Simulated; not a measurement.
Consider the cleavage of the Si–Si bond: `O[SiH]([SiH3])[AlH][Cl]` + `NCN` → `NCN[SiH3]` + `O[SiH2][AlH][Cl]`.

Gas-phase electronic energies from the program, PBE0-D4/def2-TZVP geometries. CBS: MP2 limit from def2 TZ/QZ plus the TZ coupled-cluster correction, frozen cores. DFT in def2-TZVPP. B3LYP here is the variant with VWN-RPA as its local correlation; programs differ in this. Each species was taken in one conformer, which may not be the lowest.

`O[SiH]([SiH3])[AlH][Cl]`:

Z-matrix (Å, degrees):
```
Si
Si 1 2.342
Al 1 2.451 2 112.5
O 1 1.662 2 109.3 3 120.9
H 1 1.497 2 106.8 3 -119.6
H 2 1.490 1 108.0 3 62.8
H 2 1.487 1 112.1 3 -177.3
H 2 1.488 1 110.7 3 -55.6
Cl 3 2.117 1 110.6 2 125.8
H 3 1.581 1 132.3 2 -53.6
H 4 0.960 1 116.2 2 -137.4
```

`NCN`:

Z-matrix (Å, degrees):
```
C
N 1 1.459
N 1 1.440 2 113.7
H 1 1.094 2 106.9 3 -119.6
H 1 1.099 2 113.6 3 122.8
H 2 1.013 1 110.9 3 166.8
H 2 1.014 1 110.8 3 -74.4
H 3 1.012 1 110.9 2 70.0
H 3 1.014 1 109.4 2 -47.9
```

`NCN[SiH3]`:

```xyz
12

N     0.053   -1.785   -1.046
C     0.064   -0.345   -0.905
N     0.476    0.004    0.427
Si   -0.105    1.357    1.304
H    -0.120   -2.058   -2.006
H    -0.670   -2.191   -0.464
H    -0.914    0.135   -1.077
H     0.744    0.048   -1.674
H     1.351   -0.427    0.686
H     0.336    2.691    0.796
H     0.380    1.221    2.702
H    -1.593    1.351    1.255
```

`O[SiH2][AlH][Cl]`:

Cartesian coordinates in Å:
```
O -1.161 -0.949 1.147
Si -0.745 0.522 0.513
Al 1.123 0.191 -1.046
Cl 1.774 -1.824 -0.997
H -0.569 -1.679 0.955
H -1.943 1.106 -0.154
H -0.373 1.468 1.606
H 1.894 1.164 -2.024
```

```tsv
level	ΔE (kcal/mol)	difference from CCSD(T)/CBS
PBE-D4	-5.2	4.7
PBE0-D4	-6.7	3.2
ωB97M-V	-10.7	-0.8
B2PLYP	-10.8	-0.9
PBE	-5.3	4.6
PBE0	-6.8	3.1
B3LYP	-9.9	0.0
HF/def2-TZVPP	-14.2	-4.3
MP2/def2-TZVPP	-11.8	-1.9
CCSD/def2-TZVPP	-10.6	-0.7
CCSD(T)/def2-TZVPP	-9.9	0.0
HF/def2-QZVPP	-14.5	-4.6
MP2/def2-QZVPP	-11.9	-2.0
SCS-MP2/def2-QZVPP	-12.6	-2.7
HF/CBS(def2)	-14.6	-4.7
CCSD/CBS(def2)	-10.5	-0.6
CCSD(T)/CBS	-9.9	0
```

Largest T1 diagnostic among the species: 0.012.

In def2-TZVPP, CCSD(T) changes the Hartree–Fock value by +4.3 kcal/mol (the triples alone add +0.7 kcal/mol) and MP2 changes it by +2.4 kcal/mol. From PBE to PBE0 (25 % exact exchange), in def2-TZVPP and without D4, ΔE moves by −1.6 kcal/mol.

CCSD(T)/CBS has its own doubt, a few kJ/mol and more with outer-core shells, so smaller differences from it don't rank the levels.

Wall-clock times of runs on species here (8 to 12 atoms): PBE-D4/def2-TZVPP single point (4 runs), 1.9 to 5.5 s each; PBE0-D4/def2-TZVPP single point (4 runs), 1.9 to 8 s each; wB97M-V/def2-TZVPP single point (4 runs), 8 to 27 s each; MP2/def2-QZVPP single point (4 runs), 14 to 45 s each; CCSD(T)/def2-TZVPP single point (4 runs), 33 s to 5.5 min each; PBE0-D4/def2-TZVP vibrational analysis (3 runs), 65 s to 5.3 min each. They ran on 2 to 4 threads of various Arm Neoverse processors. The hosts were shared, so the times are rough. The program was a development build.
